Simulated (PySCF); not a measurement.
Cr (SMILES [Cr]), septet.

PySCF was given this input:
```python
from pyscf import gto, scf, dft

mol = gto.M(
    atom='''
Cr    0.000000    0.000000    0.000000
''',
    basis='aug-cc-pvdz',
    charge=0,
    spin=6,
    verbose=3,
)

mf = dft.UKS(mol)
mf.xc = 'b3lyp'
mf.kernel()
mf.analyze()
```

What does this run give for the <S^2>, dipole moment, HOMO energy, number of basis functions, total energy?


```json
{
 "<S^2>": "12.000",
 "dipole_moment": "0.00 D",
 "HOMO energy": "-4.71 eV",
 "number_of_basis_functions": "59",
 "total_energy": "-1044.4669 Eh"
}
```

These values belong to the state on which the SCF converged, which isn't shown to be the lowest.
